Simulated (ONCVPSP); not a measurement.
# Which change was made? (Fr, ONCV)

| Property | Result |
| --- | --- |
| Element | Fr (Z = 87) |
| Generator | ONCVPSP 4.0.1 |
| Type | optimised norm-conserving Vanderbilt (ONCV) |
| Functional | PBEsol |
| Relativity | scalar-relativistic |
| Frozen core | [Xe] 4f14 5d10 |
| Valence charge | 9 |
| Reference configuration | 6s2 6p6 7s1 |
| Partial waves | 6s+7s: rc 2.85 bohr, ncon 4, nbas 9, qcut 5.4 1/bohr, 2 projectors; 6p: rc 3.00 bohr, ncon 4, nbas 8, qcut 3.9 1/bohr, 1 projector; d scattering state at 0.1 Ha: rc 3.00 bohr, ncon 4, nbas 8, qcut 3.2 1/bohr, 1 projector |
| Local potential | polynomial inside 2.75 bohr (lpopt 2, dvloc0 6 Ha) |
| Core correction | Teter function, fcfact 3, rcfact 1.25 |

Cutoffs, loose and tight: the cutoffs (Ha) at which the residual kinetic energy of the hardest occupied pseudo-wave falls to 1 and 0.1 mHa per electron. They do not see the model core or the augmentation charge, which bear on the density cutoff. Test errors are all-electron minus pseudo excitation energies from the reference, over the configurations 6s2 6p6 7s0; 6s2 6p6 7s0.5; 6s2 6p6 7s0 7p1; 6s2 6p5 7s1; variants that change the core or the reference have their own tests.

The base gives: outcome: generated; cutoff, loose: 8.0 Ha; cutoff, tight: 9.7 Ha; bound ghosts: none; GHOST(+) flags above zero: none; largest test error (meV): -57.

Q: After one change the result is: outcome: generated; cutoff, loose: 8.0 Ha; cutoff, tight: 9.7 Ha; bound ghosts: none; GHOST(+) flags above zero: none; largest test error (meV): -24. Which change was it?
A. local potential polynomial inside 2.40 bohr (lpopt 5, dvloc0 1 Ha)
B. all radii but the core radius scaled by about 1.19 (s 3.38, p 3.56, d 3.56 bohr); local potential polynomial inside 3.26 bohr (lpopt 2, dvloc0 6 Ha)
C. s: qcut 7.1; p: qcut 5.2; d: qcut 4.2

A: A. The others give: all radii but the core radius scaled by about 1.19 (s 3.38, p 3.56, d 3.56 bohr); local potential polynomial inside 3.26 bohr (lpopt 2, dvloc0 6 Ha) → outcome: generated, projector energies reset by the program; cutoff, loose: 6.5 Ha; cutoff, tight: 8.3 Ha; bound ghosts: none; GHOST(+) flags above zero: none; largest test error (meV): -124 | s: qcut 7.1; p: qcut 5.2; d: qcut 4.2 → outcome: failed: ERROR pspot: first pseudo wave function has node, program will stop.

Cost: 4 timed runs behind this (1 unconverged or failed) lasted 0.39 to 6.8 s of wall time each, on one thread (processor not recorded).
